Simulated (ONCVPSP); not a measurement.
Transferability test, ONCV potential for Ge (Z = 32)

germanium, optimised norm-conserving Vanderbilt (ONCV), made with ONCVPSP 4.0.1 (PBEsol, scalar-relativistic). Core [Ar], reference 3d10 4s2 4p1 (charge +1). Waves: 4s: rc 1.65 bohr, ncon 5, nbas 8, qcut 4.1 1/bohr, 1 projector; 4p: rc 2.15 bohr, ncon 5, nbas 9, qcut 4.4 1/bohr, 2 projectors, debl 0.9 Ha; 3d: rc 1.00 bohr, ncon 4, nbas 9, qcut 18.5 1/bohr, local. Local part: the d channel. Core correction: Teter function, fcfact 2.5, rcfact 1.2.

Energies are relative to the spin-unpolarised reference configuration 3d10 4s2 4p1; without spin polarisation the order of configurations can differ from experiment. Not all tests gave a result: 1 of 4 tests not solved or not reliable.

```csv
valence configuration,charge,ΔE all-electron (eV),error AE − PS (meV)
3d10 4s2 4p2,0,-7.453,+0.8
3d10 4s2 4p0,+2,15.449,-1.3
3d10 4s1 4p0,+3,50.238,+9.6
```

Levels in the configuration 3d10 4s2 4p0:

```tsv
level	all-electron (eV)	pseudo (eV)
3d	-49.228	-49.111
4s	-29.283	-29.278
```

Note: ghosts flagged at negative energy: s at -626.1 eV, p at -155.1 eV; no localised positive-energy state flagged. A true bound ghost makes a file unfit for plane-wave use.

The ONCVPSP run behind this took 3.2 s of wall time on one thread (processor not recorded).
